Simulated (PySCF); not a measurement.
A computed series [M(ox)]+

Computed with PySCF 2.14.0, TPSS, def2-SVP on the ligands, density fitting, scalar-relativistic core potentials, no spin-orbit coupling, vacuum. Each member is relaxed from one template within its symmetry. Distances are means of the shortest metal–ligand contacts, charges and spins Mulliken's. lcecp potentials hold a fixed number of 4f electrons in the core, out of states, spins and gaps. Ligands: ox oxalate.

| metal | basis on the metal | point group | M–ox (Å) | charge on M (e) | unstable modes (below −25 cm⁻¹) |
| --- | --- | --- | --- | --- | --- |
| Ce | lcecp-1-SVP with ECP47 | C2v | 2.115 | 1.52 | not given |
| Yb | lcecp-1-SVP with ECP59 | C2v | 1.969 | 1.43 | not given |

Question: What does the calculation give for Er, lcecp-1-SVP with ECP57?

Answer: point group: C2v, M–ox (Å): 1.988, charge on M (e): 1.44, unstable modes (below −25 cm⁻¹): not given.
```xyz
7

Er    0.0000    0.0000   -0.7339
O     1.2623    0.0000    0.8017
O    -1.2623    0.0000    0.8017
C     0.7897    0.0000    2.1195
C    -0.7897    0.0000    2.1195
O     1.4698    0.0000    3.0918
O    -1.4698    0.0000    3.0918
```

From Ce to Yb the M–ox distance shrinks by 0.15 Å, the lanthanide contraction.

One start shape was tried for each, so a minimum needn't be the lowest isomer.

Timing: 6 timed runs behind this (inputs of 7 atoms) needed 32 s to 1.7 min of wall time each (median 50 s), on 2 threads of Arm Neoverse V2 or Intel Xeon 6975P-C (Granite Rapids). The hosts were shared with other jobs.
